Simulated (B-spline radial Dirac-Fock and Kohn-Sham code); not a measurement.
**Binding energies of Es⁴³⁺**

System: einsteinium as Es⁴³⁺, configuration [Kr] 4d10 4f10; nuclear rms radius 5.8505 fm (A = 252).

Method: multi-electron Dirac-Fock with separately optimised hole states, Breit and Lamb-shift corrections added in first order. Computed with a B-spline atomic structure program. Correlation and solid-state effects are left out. Energies are counted from the vacuum level.

All terms are in eV, carry their sign (relaxation lowers the binding energy) and add up to the binding energy; ⟨r⟩ is the mean radius of the orbital in the initial state.

| subshell | −ε (Koopmans) | relaxation | Breit | self-energy | vacuum polarisation | binding energy | ⟨r⟩ (bohr) |
| --- | --- | --- | --- | --- | --- | --- | --- |
| 1s | 141195.2 | -87.51 | -621.68 | -463.57 | 129.70 | 140152.1 | 0.012 |
| 2s | 28712.0 | -43.57 | -81.15 | -80.07 | 21.90 | 28529.1 | 0.050 |
| 2p1/2 | 27796.5 | -49.79 | -134.16 | -10.32 | 3.41 | 27605.6 | 0.040 |
| 2p3/2 | 22237.3 | -42.32 | -67.52 | -7.59 | -0.59 | 22119.3 | 0.051 |
| 3s | 8733.1 | -17.63 | -17.42 | -19.02 | 5.24 | 8684.3 | 0.131 |
| 3p1/2 | 8316.5 | -19.21 | -28.65 | -3.04 | 0.92 | 8266.5 | 0.123 |
| 3p3/2 | 6989.6 | -15.75 | -13.84 | -2.18 | -0.17 | 6957.7 | 0.142 |
| 3d3/2 | 6349.4 | -19.10 | -12.77 | 1.00 | -0.20 | 6318.4 | 0.122 |
| 3d5/2 | 6093.8 | -17.97 | -8.75 | 0.37 | -0.18 | 6067.2 | 0.128 |
| 4s | 3484.4 | -3.64 | -5.03 | -5.55 | 1.54 | 3471.7 | 0.278 |
| 4p1/2 | 3290.8 | -3.87 | -8.03 | -0.86 | 0.28 | 3278.4 | 0.274 |
| 4p3/2 | 2905.0 | -2.83 | -3.68 | -0.64 | -0.05 | 2897.8 | 0.307 |
| 4d3/2 | 2601.3 | -3.22 | -3.14 | 0.25 | -0.05 | 2595.1 | 0.298 |
| 4d5/2 | 2529.7 | -2.89 | -2.05 | 0.08 | -0.05 | 2524.7 | 0.307 |
| 4f | 2138.5 | -3.61 | -0.73 | 0.20 | -0.04 | 2134.3 | 0.288 |

For the deepest level, K (1s), the Breit terms make up -0.444 % of the binding energy, QED -0.238 % and orbital relaxation -0.062 %.

Going to the tabulated ground configuration of the next ion removes an electron from N6,7 (4f), computed at 2134.3 eV. NIST lists 2040 ± 100 eV as the ionisation energy of this species (theoretical), -94.31 eV from the computed value, within the stated uncertainty.
